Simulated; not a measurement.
The same substitution along the group F, Cl, Br, I.

Program: an electronic-structure code. Geometries: PBE0-D4/def2-TZVP. ΔE: electronic, gas phase. CBS: MP2 limit from def2 TZ/QZ plus the TZ coupled-cluster correction, frozen cores. This one scheme is used for every species. DFT in def2-TZVPP. Elements past krypton have def2 core potentials. For Br, I, In outer-core shells are correlated without core-valence functions, which leaves a few kJ/mol of doubt a bond. Scalar relativity is left out up to krypton. One conformer a species, not always the lowest.

```
                                                         reaction  r2SCAN-D4 (kcal/mol)
 `CC(C)F` + `C[O][In]([OH])[SH]` → `C[O][In]([SH])[O]C(C)C` + H–F                   3.3
`CC(C)Cl` + `C[O][In]([OH])[SH]` → `C[O][In]([SH])[O]C(C)C` + HCl                   4.8
`CC(C)Br` + `C[O][In]([OH])[SH]` → `C[O][In]([SH])[O]C(C)C` + HBr                   6.3
  `CC(C)I` + `C[O][In]([OH])[SH]` → `C[O][In]([SH])[O]C(C)C` + HI                   7.2
```

Task: Give the CCSD(T)/CBS values in the same order. (Estimate.)

Result: the program gave: 0.2, 4.8, 6.9, 9.1 kcal/mol.

Largest T1 diagnostic: 0.016, for `C[O][In]([OH])[SH]`.

Wall times of runs on species here: PBE0-D4/def2-TZVP vibrational analysis (8 runs), 1.2 s to 3.4 min each. They ran on 2 to 4 threads of various AMD EPYC and Arm Neoverse processors (where recorded). Some shared hosts; development build.
